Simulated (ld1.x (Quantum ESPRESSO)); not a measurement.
**Plane-wave convergence, RRKJ potential for niobium**

```json
{
 "Element": "Nb",
 "Generator": "ld1.x (Quantum ESPRESSO) 7.5",
 "Type": "norm-conserving RRKJ (Kleinman–Bylander form)",
 "Functional": "PBE",
 "Relativity": "fully relativistic",
 "Frozen core": "[Kr]",
 "Valence charge": "5",
 "Reference configuration": "4d4 5s0.75 5p0.25",
 "Partial waves": "5s (bound): rc 3.05 bohr; 4d (bound): rc 2.60 bohr; 5p (bound): rc 3.90 bohr",
 "Local potential": "the p channel",
 "Core correction": "a·sin(br)/r model core inside 1.45 bohr",
 "rho0": "0.02"
}
```

Open shells are filled in proportion to 2j + 1 (rel_dist='average').

The pseudo-atom Hamiltonian at the reference potential is diagonalised in spherical Bessel functions j_l(qr) that vanish at 20 bohr, with q² up to the cutoff. All-electron valence levels (Ry): 5s -0.3087, 4d3/2 -0.2525, 4d5/2 -0.2410, 5p1/2 -0.0994, 5p3/2 -0.0929.

Problem. How do the lowest levels (Ry) of each channel move with the cutoff, and are there ghosts?

Solution.

| cutoff (Ry) | s #1 | d3/2 #1 | d3/2 #2 | d5/2 #1 | p1/2 #1 | p1/2 #2 | p3/2 #1 | f #1 | f #2 | Σ f·Δε (mRy) |
| --- | --- | --- | --- | --- | --- | --- | --- | --- | --- | --- |
| 8 | -0.2750 | 0.0058 | 0.0687 | 0.0053 | -0.0949 | 0.0337 | -0.0949 | 0.0880 | 0.2083 | 1029.8 |
| 10 | -0.2835 | -0.0546 | 0.0469 | -0.0534 | -0.0949 | 0.0337 | -0.0949 | 0.0880 | 0.2083 | 785.8 |
| 12 | -0.2944 | -0.1415 | 0.0404 | -0.1363 | -0.0949 | 0.0337 | -0.0949 | 0.0880 | 0.2083 | 439.7 |
| 15 | -0.3036 | -0.2045 | 0.0384 | -0.1959 | -0.0949 | 0.0337 | -0.0949 | 0.0880 | 0.2083 | 188.9 |
| 21 | -0.3086 | -0.2510 | 0.0374 | -0.2396 | -0.0949 | 0.0337 | -0.0949 | 0.0880 | 0.2083 | 5.9 |
| 25 | -0.3086 | -0.2523 | 0.0374 | -0.2409 | -0.0949 | 0.0337 | -0.0949 | 0.0880 | 0.2083 | 0.7 |
| 30 | -0.3086 | -0.2524 | 0.0374 | -0.2410 | -0.0949 | 0.0337 | -0.0949 | 0.0880 | 0.2083 | 0.2 |
| 35 | -0.3087 | -0.2525 | 0.0374 | -0.2410 | -0.0949 | 0.0337 | -0.0949 | 0.0880 | 0.2083 | 0.0 |
| 400 | -0.3087 | -0.2525 | 0.0374 | -0.2410 | -0.0949 | 0.0337 | -0.0949 | 0.0880 | 0.2083 | 0.0 |

Result: no extra level below or beside the all-electron valence levels (s, d3/2, d5/2, p1/2, p3/2, f tested); 10 mRy is reached at 21 Ry and 1 mRy at 25 Ry.

Its largest configuration-test error is -755 meV.

The calculation behind this took 1.4 s (wall time) on one thread (processor not recorded).
